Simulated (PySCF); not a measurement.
## [C6H9NO2]+: g tensor and hyperfine couplings

Compound: C6H9NO2 (charge +1 and doublet state).
Cartesian coordinates in Å at the GFN2-xTB level; atoms count from 1:
```
atom  x, y, z in Å
C1    -2.194   -1.375    0.109
O2    -0.932   -0.971   -0.317
C3    -0.347    0.147    0.248
C4    -0.788    1.431   -0.528
C5     1.136    0.059    0.132
C6     2.106    0.611    1.018
N7     3.280    0.235    0.627
O8     3.178   -0.471   -0.501
C9     1.905   -0.616   -0.802
H10   -2.252   -2.459   -0.026
H11   -2.407   -1.097    1.145
H12   -2.967   -0.935   -0.542
H13   -0.649    0.281    1.299
H14   -1.866    1.536   -0.426
H15   -0.529    1.332   -1.579
H16   -0.292    2.300   -0.107
H17    1.969    1.197    1.904
H18    1.640   -1.197   -1.665
```

The hyperfine couplings belong to this conformer and change with its torsions.

Identity: `CO[C@H](C)[C]1C=NO[CH+]1` [radical] (charge +1).

Method used: UKS B3LYP, pcH-1 on C H N O, non-relativistic, mean-field spin-orbit, GIAO (PySCF 2.14.0). One conformer (not necessarily the lowest) at the GFN2-xTB geometry, without solvent, vibrations or thermal averaging. Couplings are sensitive to structure, and on GFN2-xTB geometries they can be far from those on DFT ones, by a factor of two or more for some ions and for spin on atoms past the first row. The SCF solution wasn't tested for stability.

| Property | Result |
| --- | --- |
| g1, g2, g3 | 2.00216, 2.00488, 2.00664 |
| g_iso | 2.00456 |
| Form of g | rhombic: the two nearest values differ by 39 % of g3 − g1 |
| ⟨S²⟩ | 0.7556 (exact 0.7500) |

Hyperfine couplings atom by atom, in G; T1 to T3 are the principal values of the dipolar part; ρ(0) is the spin density at the nucleus (MHz turned into gauss with g_iso; 10 G = 1 mT):

```csv
atom,isotope,a_iso,T1,T2,T3,Mulliken spin population,ρ(0) (bohr⁻³)
C1,13C,-3.9,-1.4,-0.3,1.7,0.00,-0.0098
O2,17O,-8.5,-28.7,14.1,14.6,0.25,0.0394
C3,13C,-9.0,-3.0,-2.3,5.3,0.00,-0.0226
C4,13C,24.0,-5.3,-5.2,10.5,0.13,0.0598
C5,13C,4.7,-7.2,-6.5,13.7,0.23,0.0117
C6,13C,-5.1,-3.9,1.3,2.6,-0.07,-0.0128
N7,14N,4.0,-3.3,-2.9,6.1,0.16,0.0345
O8,17O,-3.2,-2.6,1.2,1.4,0.00,0.0150
C9,13C,5.2,-7.4,-6.9,14.3,0.22,0.0130
H10,1H,14.6,-1.3,-0.6,1.9,0.01,0.0092
H11,1H,3.3,-1.0,-0.3,1.3,0.00,0.0021
H12,1H,31.2,-1.4,-0.9,2.3,0.03,0.0196
H13,1H,26.5,-1.7,-1.2,2.9,0.03,0.0166
H14,1H,9.0,-2.5,-0.4,2.9,0.01,0.0056
H15,1H,-3.3,-2.4,-0.8,3.2,0.00,-0.0021
H16,1H,-1.0,-2.5,-0.5,3.0,0.00,-0.0006
H17,1H,0.6,-1.0,0.2,0.8,0.00,0.0004
H18,1H,-6.4,-3.0,-1.1,4.1,-0.01,-0.0040
```

The largest Mulliken spin populations are on O2 (+0.25), C5 (+0.23), C9 (+0.22) and N7 (+0.16). Four atoms exceed +0.15. The positive populations add up to 1.08 and the negative ones to -0.08, together 2S = 1.

The SMILES `CO[C@H](C)[C]1C=NO[CH+]1` draws the unpaired electron on C5, whose computed spin population is only +0.23.

Axes: g2 points within 15° of the C5–C9 bond.

Under fast tumbling the dipolar parts average out, and these isotropic splittings remain: 1 × 1H (H13, I = 1/2, 2 lines) with 2.65 mT, 3 × 1H (H10/H11/H12, I = 1/2, 4 lines) with 1.63 mT, 1 × 1H (H18, I = 1/2, 2 lines) with 0.64 mT, 1 × 14N (N7, I = 1, 3 lines) with 0.40 mT, 3 × 1H (H14/H15/H16, I = 1/2, 4 lines) with 0.15 mT and 1 × 1H (H17, I = 1/2, 2 lines) with 0.06 mT.

Means are taken over nuclei equivalent by connectivity, which assumes that they swap fast. The three 1H nuclei of mean +45.8 MHz run from 9.2 to 87.5 MHz in the frozen geometry. The three 1H nuclei of mean +4.3 MHz run from -9.4 to 25.1 MHz in the frozen geometry.

The 17O coupling of O2 (-23.9 MHz) shows only in satellite lines or after enrichment, since that isotope makes up about 0.038 % of natural oxygen.

The 13C coupling of C4 (67.2 MHz) shows only in satellite lines or after enrichment, since that isotope makes up about 1.07 % of natural carbon.

β density exceeds α density at some nuclei, such as C3 (-0.0226), C6 (-0.0128) and C1 (-0.0098), spin density in bohr⁻³. In a single determinant that takes different orbitals for the two spins, that is spin polarisation.

Hardware: Arm Neoverse V1, one thread, on a shared host. Cost: 2.4 min wall (with the writing of density and orbital grids), 0.95 GiB resident at most.
